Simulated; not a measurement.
The numbers below are computed, except where a source is named.
All-electron atom: Sr III in [Ar] 3d10 4s1 4p6 5s1 (not the ground configuration).

Level of theory: non-relativistic Kohn-Sham, PBEsol, spin-polarised, spherical densities, point nucleus; open shells are filled with parallel spins first (spin-orbit coupling, left out, can overturn this in heavy ions); relativity is left out, which matters for an element this heavy (a radial shooting solver on a logarithmic mesh with Libxc functionals).

Energy parts (eV):
part                       energy
total                  -85143.875
kinetic                 85095.210
electron-nucleus      -202314.596
Hartree                 34817.348
exchange-correlation    -2741.837

Orbitals (lengths in bohr, moments of r in powers of bohr):
orbital  occ.  eigenvalue (eV)       <r^4>      <r>   <1/r>
1s up       1        -15624.43  0.00001188  0.04020   37.47
1s down     1        -15624.25  0.00001188  0.04020   37.47
2s up       1        -2105.538    0.002333   0.1771   8.371
2s down     1        -2105.405    0.002333   0.1771   8.371
2p up       3        -1920.746    0.001591   0.1523   8.359
2p down     3        -1920.609    0.001591   0.1523   8.359
3s up       1        -343.4208      0.1326   0.5037   2.827
3s down     1        -343.1870      0.1322   0.5035   2.828
3p up       3        -275.8043      0.1450   0.5034   2.726
3p down     3        -275.5549      0.1444   0.5031   2.727
3d up       5        -153.3043      0.1823   0.4964   2.513
3d down     5        -153.0250      0.1805   0.4956   2.515
4s up       1         -60.1221       6.441    1.350  0.9931
4s down     0         -58.8053       6.502    1.353  0.9908
4p up       3         -42.7812       10.56    1.504  0.8820
4p down     3         -41.5338       10.65    1.508  0.8788
4d up       0         -18.0418       53.22    2.160  0.6062
4d down     0         -16.8989       51.70    2.151  0.6064
5s up       1         -16.2191       229.1    3.364  0.3842
5s down     0         -14.9027       223.7    3.339  0.3886
5p up       0         -12.2853       419.9    3.902  0.3313

The highest occupied level is 5s up at -16.219 eV. The configuration is held as typed, so some empty levels lie below it. Spin moment in Bohr magnetons: 2. The spin density at the nucleus is 49.39 e/bohr^3 (1s 0.23, 2s 0.08, 3s -0.06, 4s 42.18, 5s 6.96). Virial ratio -V/T = 2.00057. Summed over all electrons, <r^2> = 35.86 bohr^2, which gives a Langevin (diamagnetic) susceptibility term of -28.4 x 10^-6 cm^3/mol. The electron density at the nucleus is 3.798e+04 e/bohr^3.

Run time: the run behind this needed 0.14 s (wall time) on one thread (processor not recorded).
